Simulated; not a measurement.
Exchange energies: the exact (Fock) value of the Kohn-Sham orbitals and density-functional approximations, as 100 (|E| - |E exact|)/|E exact|, negative where the magnitude is too small. Species: B+ [He] 2s2; Rn63+ [Ar] 3d5; Si10+ [He] 2s2; He+ 1s1. Calculated with a radial shooting solver on a logarithmic mesh with Libxc functionals: non-relativistic Kohn-Sham, PBE, spin-polarised, spherical densities, point nucleus. Every spin shell is full or empty, so the densities are truly spherical. Functionals are evaluated on that one density, not self-consistently.

| functional | B+ | Rn63+ | Si10+ | He+ |
|---|---|---|---|---|
| exact (hartree) | -3.48367 | -226.397 | -10.8633 | -0.618988 |
| LDA | -12.96 | -5.76 | -12.52 | -14.13 |
| B88 | -0.16 | -0.07 | -0.11 | -0.68 |
| PBEsol | -5.31 | -2.67 | -5.15 | -6.17 |
| PW86 | +0.74 | -0.23 | +0.76 | -0.11 |
| OPTX | +0.02 | +1.01 | -0.01 | -0.44 |
| WC | -3.04 | -1.17 | -2.92 | -3.86 |
| G96 | -0.16 | +0.28 | -0.06 | -0.25 |
| EV93 | +4.73 | +0.03 | +4.42 | +3.99 |
| APBE | +0.62 | +0.22 | +0.64 | -0.32 |
| revTPSS | +0.30 | -0.99 | +0.33 | +0.09 |
| SCAN | -0.26 | +0.10 | -0.42 | +0.11 |
| r2SCAN | -0.32 | -0.17 | -0.51 | +0.11 |
| Tao-Mo | +0.66 | -0.83 | +0.71 | +0.15 |
| MVS | -0.46 | -0.12 | -0.73 | +0.12 |

Run times: 4 timed runs behind this needed 0.07 to 0.14 s of wall time each, on one thread (processor not recorded).
